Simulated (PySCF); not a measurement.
## SiGeH3NClOF3

The system: SiGeH3NClOF3, a molecule drawn to mimic a surface site (built as: Ge site whose three back bonds go to H, NH2, OSiF3; end group Cl); neutral, singlet. The structure, one conformer, was relaxed in the gas phase by PBE0-D3(BJ)/def2-SVP. No frequency run checks that it is a minimum.

SMILES: [NH2][GeH]([Cl])[O][Si](F)(F)F

```tsv
atom	x (Å)	y (Å)	z (Å)
Ge1	0.907	-1.256	0.242
N2	1.842	0.265	0.482
O3	-0.722	-0.884	-0.419
Si4	-1.518	0.517	-0.424
F5	-1.705	1.116	1.046
F6	-0.727	1.632	-1.261
F7	-2.958	0.342	-1.078
Cl8	0.613	-2.104	2.183
H9	1.512	-2.261	-0.727
H10	1.861	0.925	-0.291
H11	1.685	0.744	1.364
```

Shieldings: GIAO PBE0/pcSseg-1. Shifts are against computed references at the same level: H TMS (σ 31.27 ppm), Si TMS (σ 352.0 ppm). Core levels by delta-SCF with SCAN, pcX-2 on the ionised atom and pcseg-1 elsewhere, spin-free X2C (2p3/2 is the spin-free 2p value less a third of a first-order spin-orbit splitting); from the vacuum level, for chosen atoms.

(1) Give the NMR and core-level values of the distinct atoms.

(2) By CAM-B3LYP/def2-SVPD (TDDFT singlets, Tamm-Dancoff triplets, ionisation by delta-SCF), where does absorption start, and what does vertical ionisation take?

Results:

(1) 
| atoms | bonded to | σ (ppm) | δ (ppm) | core level (eV) |
| --- | --- | --- | --- | --- |
| Ge1 | 1 Cl + 1 N + 1 O + 1 H | 1285.9 | - | - |
| N2 | 1 Ge + 2 H | 222.3 | - | 1s 405.56 |
| O3 | 1 Ge + 1 Si | 222.9 | - | 1s 538.69 |
| Si4 | 3 F + 1 O | 448.2 | -96.2 | 2p3/2 110.53 |
| F5 | 1 Si | 329.5 | - | 1s 693.48 |
| F6 | 1 Si | 330.9 | - | - |
| F7 | 1 Si | 335.6 | - | - |
| Cl8 | 1 Ge | 894.4 | - | 2p3/2 206.26 |
| H9 | 1 Ge | 25.42 | 5.85 | - |
| H10 | 1 N | 29.96 | 1.31 | - |
| H11 | 1 N | 29.84 | 1.43 | - |

Values are those of this one static structure; atoms that internal rotation interchanges would show their mean in an NMR spectrum.

(2) The lowest singlet lies at 7.02 eV (f 0.049), the lowest triplet at 6.47 eV; vertical ionisation takes 10.94 eV.

Shieldings and excitations lack spin-orbit coupling, which matters at and next to atoms heavier than Zn.

Run times: 3 timed runs behind this (inputs of 11 atoms) took 27 s to 3.8 min of wall time each, on one thread of Intel Xeon 6975P-C. For example: PBE0/pcSseg-1 NMR shielding, 27 s; TDDFT CAM-B3LYP/def2-SVPD, 3.8 min. Each time covers all that its run computed. The hosts were shared, so the times are rough.
